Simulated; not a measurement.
Program: an electronic-structure code. Geometries: PBE0-D4/def2-TZVP. ΔE: electronic, gas phase. CCSD(T)/CBS is the MP2 limit (def2-TZVPP, def2-QZVPP) plus CCSD(T) − MP2 in def2-TZVPP, frozen cores. Functionals use def2-TZVPP. Elements past krypton have def2 core potentials. For In outer-core shells are correlated without core-valence functions, which leaves a few kJ/mol of doubt a bond. Each species was taken in one conformer, which may not be the lowest.

Reaction (ligand exchange at the Si–C bond): `[SiH3]CC[SiH3]` + `C[O][In]([OH])[OH]` → `C[O][In]([OH])[O][SiH3]` + `CC[SiH3]`

```
          level  ΔE (kJ/mol)  difference from CCSD(T)/CBS
         PBE-D4        -94.0                         17.0
      r2SCAN-D4       -108.6                          2.4
        PBE0-D4       -101.4                          9.6
        ωB97M-V       -108.4                          2.6
         B2PLYP       -112.9                         -1.9
            PBE        -93.8                         17.2
         r2SCAN       -108.5                          2.5
  HF/def2-TZVPP       -133.4                        -22.4
 MP2/def2-TZVPP       -112.3                         -1.3
CCSD/def2-TZVPP       -114.7                         -3.7
    CCSD(T)/CBS       -111.0                            0
```

Largest T1 diagnostic among the species: 0.017.

In def2-TZVPP, CCSD(T) changes the Hartree–Fock value by +21.4 kJ/mol (the triples alone add +2.7 kJ/mol) and MP2 changes it by +21.1 kJ/mol. From PBE to PBE0 (25 % exact exchange), in def2-TZVPP and without D4, ΔE moves by −7.3 kJ/mol.

CCSD(T)/CBS has its own doubt, a few kJ/mol and more with outer-core shells, so smaller differences from it don't rank the levels.

Wall-clock times of runs on species here (10 to 14 atoms): PBE-D4/def2-TZVPP single point (4 runs), 2.5 to 9 s each on 2 to 4 threads; wB97M-V/def2-TZVPP single point (4 runs), 9.5 to 38 s each on 2 to 4 threads; B97M-V/def2-TZVPP single point (2 runs), 8 to 25 s each on 2 threads; PBE0-D4/def2-TZVP vibrational analysis, 1.7 min on 2 threads. They ran on AMD EPYC 7B13 or AMD EPYC 7R13 (where recorded). Some hosts were shared with other jobs. The program was a development build.
